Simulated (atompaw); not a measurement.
cadmium (Cd): PAW (atompaw) pseudisation with PBE, scalar-relativistic reference atom.

cadmium (Cd), PAW, made with atompaw 4.2.0.5 (PBE, scalar-relativistic). Core [Ar] 3d10, reference 4s2 4p6 4d10 5s1 5p0 (charge +1). Waves: 4s (bound): rc 1.00 bohr; 5s (bound): rc 1.45 bohr; 4p (bound): rc 1.20 bohr; 5p (bound, empty): rc 1.45 bohr; 4d (bound): rc 1.30 bohr; 4d channel at -0.95 Ry: rc 1.30 bohr. Local part: troulliermartins scheme with l = 3 at 0 Ry, radius 1.30 bohr. Core correction: smooth core density matched at 1.35 bohr. Augmentation charge: sinc compensation charge, radius 1.05 bohr; PAW radius 1.45 bohr; waves and projectors: custom polynom2 7 10 vanderbiltortho.

All-electron outer shells of the reference configuration (PBE, scalar-relativistic, ld1.x):

```json
{"shell": "3d", "level (eV)": "-402.41", "outermost node (bohr)": "–", "outermost maximum (bohr)": "0.27"}
{"shell": "4s", "level (eV)": "-114.75", "outermost node (bohr)": "0.43", "outermost maximum (bohr)": "0.79"}
{"shell": "4p", "level (eV)": "-75.82", "outermost node (bohr)": "0.43", "outermost maximum (bohr)": "0.84"}
{"shell": "4d", "level (eV)": "-20.51", "outermost node (bohr)": "0.42", "outermost maximum (bohr)": "0.98"}
{"shell": "5s", "level (eV)": "-13.06", "outermost node (bohr)": "1.06", "outermost maximum (bohr)": "2.23"}
{"shell": "5p", "level (eV)": "-7.37", "outermost node (bohr)": "1.19", "outermost maximum (bohr)": "2.83"}
```

What the tests gave:

* Cutoffs needed: over 300 Ry and over 300 Ry (the cutoffs (Ry, on a coarse ladder) from which the occupation-weighted sum of valence levels, in a spherical-Bessel basis at the reference potential, stays within 10 and 1 mRy of its value at 400 Ry)
* Ghost test: no extra level below or beside the all-electron valence levels (s, p, d, f tested) (spherical-Bessel basis up to 400 Ry, 20 bohr box)
* Lowest eigenvalue of the overlap operator: 0.62 (p channel)
* Overlap eigenvalues printed by atompaw (projector basis): 0.493, 1.07, 1.37, 53.5, 1.56e+03, 4.92e+04
* Share of each valence orbital outside the PAW sphere: 4s 4 %, 5s 93 %, 4p 9 %, 5p 97 %, 4d 30 %

Generation and tests took about 2.9 s on one core of a shared server CPU.
